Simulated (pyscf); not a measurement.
## F–C(F)(F)–O–Si(F)(F)–F (SMILES FC(F)(F)O[Si](F)(F)F), singlet

Gas-phase minimum from PySCF at ωB97X-D3(BJ)/def2-SVP, one conformer. 

SMILES: FC(F)(F)O[Si](F)(F)F
```xyz
9

F      0.8674     1.0836    -1.5954
C      0.1866     1.7821    -0.6749
F      0.7509     2.9702    -0.5411
F     -1.0549     1.9447    -1.1216
O      0.1928     1.1403     0.5145
Si     0.2462    -0.4844     0.7926
F     -0.7275    -1.2479    -0.2085
F      1.7233    -1.0461     0.6126
F     -0.2222    -0.7052     2.2942
```

Bonds (Å): F1–C2 1.341, C2–F3 1.322, C2–F4 1.329, C2–O5 1.351, O5–Si6 1.649, Si6–F7 1.592, Si6–F8 1.590, Si6–F9 1.588. Angles (°): F1–C2–F3 108.7, F1–C2–F4 107.9, F1–C2–O5 110.8, F3–C2–F4 108.8, F3–C2–O5 109.6, F4–C2–O5 111.0, C2–O5–Si6 128.1, O5–Si6–F7 110.3, O5–Si6–F8 111.0, O5–Si6–F9 106.7, F7–Si6–F8 109.1, F7–Si6–F9 110.3, F8–Si6–F9 109.4.

Properties at ωB97X-D3(BJ)/def2-SVP:

```json
{
 "harmonic_wavenumbers_unscaled": "23, 34, 91, 222, 228, 304, 337, 345, 451, 460, 563, 641, 674, 782, 885, 1032, 1041, 1093, 1273, 1313, 1350 cm⁻¹",
 "zero_point_energy": "18.8 kcal/mol",
 "rotational_symmetry_number": "1",
 "Entropy of this conformer at 298 K and 1 atm, rigid rotor and harmonic oscillator, modes under 100 cm⁻¹ raised to 100": "386.1 J/(mol K)",
 "dipole_moment": "0.28 D"
}
```

Single-point totals, which compare only within one level:

```tsv
level	total energy (hartree)
ωB97X-D3(BJ)/def2-TZVP	-1002.55937
PBE/def2-TZVP	-1001.65690
r²SCAN/def2-TZVP	-1002.17688
B3LYP-D3(BJ)/def2-TZVP	-1002.51290
PBE0-D3(BJ)/def2-TZVP	-1001.68561
M06-2X/def2-TZVP	-1002.24488
ωB97M-D3(BJ)/def2-TZVP	-1002.66542
```

The lowest mode is so soft that the shape along it may change with the basis. Soft torsions are taken as harmonic, which can shift the entropy by several J/(mol K).
